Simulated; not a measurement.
Es V, configuration [Rn] 5f8 7p1 (not the ground configuration). Calculated with a radial shooting solver on a logarithmic mesh with Libxc functionals: scalar-relativistic Kohn-Sham, exchange-only B88, spin-unpolarised, spherical densities, point nucleus.

Local quantities along the radius. ELF = 1/(1 + alpha^2) is the electron localisation function; alpha = (tau - tau_W)/tau_unif compares the Pauli kinetic energy density with that of the uniform gas. tau is taken from the large components.

```
   r/bohr * ELF (the largest magnitude, 1, reaches the edge; | marks zero)
0.0005966 |                                                      *
0.0006945 |                                                      *
 0.000815 |                                                      *
0.0009564 |                                                      *
 0.001113 |                                                      *
 0.001307 |                                                      *
 0.001533 |                                                      *
 0.001785 |                                                      *
 0.002095 |                                                      *
 0.002458 |                                                      *
 0.002862 |                                                      *
 0.003358 |                                                      *
  0.00391 |                                                      *
 0.004588 |                                                     *
 0.005384 |                                                     *
 0.006268 |                                                    *
 0.007355 |                                                  *
 0.008632 |                                               *
  0.01005 |                                        *
  0.01179 |                               *
  0.01384 |                      *
  0.01611 |                  *
  0.01891 |                  *
  0.02219 |                       *
  0.02583 |                               *
  0.03031 |                                     *
  0.03557 |                                        *
  0.04141 |                                       *
  0.04859 |                                *
  0.05702 |                       *
  0.06638 |                  *
   0.0779 |                      *
  0.09069 |                              *
   0.1064 |                                     *
   0.1249 |                                    *
   0.1454 |                           *
   0.1706 |                 *
   0.2002 |                   *
   0.2331 |                               *
   0.2735 |                                      *
    0.321 |                                    *
   0.3737 |                          *
   0.4385 |                *
   0.5146 |                    *
   0.5991 |                               *
   0.7031 |                                  *
    0.825 |                            *
   0.9605 |                       *
    1.127 |                        *
    1.323 |                            *
     1.54 |                              *
    1.807 |                         *
    2.104 |           *
    2.469 |  *
    2.897 | *
    3.373 |    *
    3.958 |         *
    4.644 |      *
    5.407 | *
    6.345 *
    7.446 *
    8.668 *
```

On this mesh the ELF has minima near r = 0.016, 0.066, 0.17, 0.44, 0.96, 2.9 bohr, which separate the shells, and maxima near 0.036 (0.75), 0.11 (0.69), 0.27 (0.71), 0.70 (0.63), 1.5 (0.57), 4.0 (0.17).

Self-consistent cycle (total energy in hartree, residual of the potential): 1: -33786.23040, 3e+01; 2: -33817.29858, 2e+01; 3: -33823.38844, 2e+00; 4: -33822.70079, 1e+00; 5: -33822.84832, 3e-01; 6: -33822.87512, 6e-02; 7: -33822.87674, 4e-03; 8: -33822.87675, 3e-03; 9: -33822.87676, 2e-04; 10: -33822.87676, 7e-05; 11: -33822.87676, 7e-06; 12: -33822.87676, 2e-06; 13: -33822.87676, 3e-08; 14: -33822.87676, 5e-09.

Cost: the calculation behind this took 0.33 s of wall time on one thread (processor not recorded).
